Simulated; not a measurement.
One change: `[CH3][Ga]([SH])[CH2]F` becomes `[CH3][Ga]([SiH3])[SH]`.

PBE0-D4/def2-TZVP geometries, multiplicity 1. Each molecule was computed in one conformer, which needn't be the lowest.

Scalar relativity is left out up to krypton.

```
                                        property  `[CH3][Ga]([SH])[CH2]F`
             LUMO energy (B3LYP/def2-TZVPP) / eV                    -1.14
  size of the dipole moment (PBE/def2-TZVPP) / D                     1.03
size of the dipole moment (B3LYP/def2-TZVPP) / D                     1.07
               LUMO energy (PBE/def2-TZVPP) / eV                    -1.65
             HOMO energy (B3LYP/def2-TZVPP) / eV                    -7.33
           HOMO energy (ωB97M-V/def2-TZVPP) / eV                    -9.79
```

(1) What does the change do to each property? (An estimate is asked.)

Answers

(1) The program gave:
| property | `[CH3][Ga]([SiH3])[SH]` | shift |
| --- | --- | --- |
| LUMO energy (B3LYP/def2-TZVPP) / eV | -1.68 | -0.54 |
| size of the dipole moment (PBE/def2-TZVPP) / D | 1.84 | 0.81 |
| size of the dipole moment (B3LYP/def2-TZVPP) / D | 1.85 | 0.78 |
| LUMO energy (PBE/def2-TZVPP) / eV | -2.21 | -0.56 |
| HOMO energy (B3LYP/def2-TZVPP) / eV | -7.29 | 0.04 |
| HOMO energy (ωB97M-V/def2-TZVPP) / eV | -9.63 | 0.16 |

Dipoles are sizes alone; their direction can turn.

B3LYP here is the variant with VWN-RPA as its local correlation; programs differ in this.

Positive LUMOs are unbound, so they and the gaps depend on the basis.

Wall-clock times of runs on species here (11 atoms): PBE0-D4/def2-TZVPP single point (2 runs), 3.3 to 3.7 s each; wB97M-V/def2-TZVPP single point (2 runs), 12 to 14 s each; PBE0-D4/def2-TZVP relaxation (2 runs), 32 to 46 s each. They ran on 4 threads of Arm Neoverse V2. The hosts were shared, and the program was a development build.
